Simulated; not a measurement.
One start relaxed at several levels (unnamed code in def2-TZVP with def2 ECPs; correlated levels with the program's default frozen cores; PBE unrestricted, r2SCAN unrestricted, B3LYP (VWN5) unrestricted, PBE0 unrestricted, CCSD(T) restricted): IrN, multiplicity 1.

```xyz
2

Ir     0.0187     0.0349    -1.0936
N     -0.0187    -0.0349     1.0936
```
Charge 0, spin multiplicity 1.

CCSD(T) started from a stationary point reached with PBE0/def2-TZVP with def2 ECPs. Bonds are judged by distance (1.2 times the sum of covalent radii, 1.32 for bridging hydrogen, 1.5 where pieces are held stiffly; atoms across a flat four-ring of two O, N, S or halogen bridges, and doubly bridged s-block atoms, are not joined).

```
level         first stationary point  lowering from it (kcal/mol)  final structure  point group  Ir–N bonds (Å)  lowest mode (cm⁻¹)  rough cost (core-s, shared machine)
------------  ----------------------  ---------------------------  ---------------  -----------  --------------  ------------------  -----------------------------------
PBE                          minimum                          0.0       same bonds          C∞v           1.602                1207                                   30
r2SCAN                       minimum                          0.0       same bonds          C∞v           1.593                1238                                   80
B3LYP (VWN5)                 minimum                          0.0       same bonds          C∞v           1.593                1235                                   30
PBE0                         minimum                          0.0       same bonds          C∞v           1.581                1272                                   30
CCSD(T)                      minimum                          0.0       same bonds          C∞v           1.606                1188       100 (from a pre-relaxed start)
```

No other multiplicity that converged ends lower. Spin–orbit coupling is left out, which matters for heavy atoms.
PBE, r2SCAN, B3LYP (VWN5), PBE0: At the end point <S²> = 0.00.
CCSD(T): The log notes that the restricted HF determinant, a minimum among restricted ones, is lowered by spin polarisation, as is common in HF with low-lying triplets, stretched bonds or diradicals.
CCSD(T): Frozen orbitals beyond the core potentials: 1.
